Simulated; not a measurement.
Results of a calculation; reference values are marked as such.
U46+, configuration [Kr] 4d10. Level of theory: non-relativistic Kohn-Sham, exchange-only B88, spin-polarised, spherical densities, point nucleus; relativity is left out, which matters for an element this heavy (a radial shooting solver on a logarithmic mesh with Libxc functionals).

Normalised radial functions P(r) = r R(r), r in bohr:

r              3d       4p       4d
0.0008839  0.0000   0.0034   0.0000
0.001124   0.0001   0.0054   0.0000
0.001429   0.0001   0.0085   0.0001
0.001816   0.0003   0.0136   0.0002
0.002309   0.0005   0.0214   0.0003
0.002935   0.0010   0.0336   0.0007
0.003731   0.0021   0.0523   0.0013
0.004743   0.0041   0.0807   0.0026
0.006029   0.0082   0.1227   0.0052
0.007665   0.0160   0.1835   0.0101
0.009744   0.0309   0.2685   0.0194
0.01239    0.0587   0.3817   0.0369
0.01575    0.1092   0.5225   0.0684
0.02002    0.1977   0.6797   0.1236
0.02545    0.3467   0.8241   0.2157
0.03235    0.5837   0.9011   0.3601
0.04113    0.9340   0.8328   0.5680
0.05228    1.4034   0.5405   0.8322
0.06646    1.9509   0.0005   1.1042
0.08449    2.4643  -0.6773   1.2743
0.1074     2.7673  -1.2019   1.1775
0.1365     2.6883  -1.1846   0.6649
0.1736     2.1837  -0.4105  -0.2547
0.2207     1.4222   0.8504  -1.2924
0.2805     0.7055   1.8681  -1.9581
0.3566     0.2493   2.0125  -1.9043
0.4533     0.0576   1.3678  -1.2712
0.5763     0.0078   0.5893  -0.5657
0.7326     0.0005   0.1507  -0.1556
0.9314     0.0000   0.0204  -0.0236

3d: eigenvalue -5665.6 eV, 0 radial nodes, <r> = 0.139 bohr, 90 % of the charge inside 0.214 bohr. 4p: eigenvalue -2779.8 eV, 2 radial nodes at r = 0.0665, 0.189 bohr, <r> = 0.334 bohr, 90 % of the charge inside 0.476 bohr. 4d: eigenvalue -2554.6 eV, 1 radial node at r = 0.164 bohr, <r> = 0.322 bohr, 90 % of the charge inside 0.468 bohr.

The run behind this needed 0.15 s (wall time) on one thread (processor not recorded).
